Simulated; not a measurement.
Z-matrix (Å, degrees):
```
C
O 1 1.412
H 1 1.094 2 111.1
H 1 1.094 2 111.1 3 121.4
H 1 1.090 2 107.7 3 -119.3
B 2 1.358 1 122.2 3 -60.7
S 6 1.826 2 121.2 1 0.0
O 6 1.360 2 119.4 1 -180.0
H 7 1.341 6 94.3 2 180.0
H 8 0.962 6 111.4 2 0.0
```

Total charge 0; spin multiplicity 1.

Question: List the r2SCAN/def2-TZVPP orbital energies in eV. (Estimate.)

Answer: The calculation gave: Occupied: -2408.92, -516.32, -516.14, -274.55, -213.40, -181.94, -157.47, -157.37, -157.29, -27.71, -26.82, -19.05, -18.28, -14.20, -13.52, -12.12, -11.84, -10.45, -9.52, -9.44, -8.86, -7.91, -7.52, -6.58. Lowest empty: 0.19, 0.61, 0.79, 1.76, 2.33, 2.62, 2.88, 3.45.
